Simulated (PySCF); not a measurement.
## Adiabatic ionisation energy: calculation against experiment

Computed at ωB97X-D3(BJ)/ma-def2-TZVP // PBE0-D3(BJ)/ma-def2-SVP with PySCF (density fitting, grid level 2). The prefix ma- adds one diffuse s and one diffuse p function on all atoms but H. Zero-point energies come from unscaled PBE0-D3(BJ)/ma-def2-SVP harmonic frequencies.

```tsv
molecule	computed / eV	measured / eV	difference
C#C[CH2] (C3H3•, doublet)	8.76	8.67	0.09
trisilane, [SiH3][SiH2][SiH3] (H8Si3)	9.23	9.20	0.03
dibromodifluoromethane, FC(F)(Br)Br (CBr2F2)	10.76	11.03	-0.27
N#C/C=C/C#N (C4H2N2)	11.00	11.16	-0.16
hydroperoxo, [O]O (HO2•, doublet)	11.33	11.35	-0.02
```

Measured values: NIST Chemistry WebBook, evaluated or the median of agreeing entries. Mean signed difference -0.07 eV, mean absolute 0.11 eV, over these rows.

**Question.** What do calculation and experiment give for 2,2,2-trifluoroethyl formate, `O=COCC(F)(F)F` (C3H3F3O2)?

**Answer.** Computed 11.12 eV, measured 11.31 eV.

Run times: 6 timed runs behind this (inputs of 3 to 11 atoms) took 38 s to 42 min of wall time each (median 24 min), on one thread of various Arm Neoverse processors. The hosts were shared with other jobs.
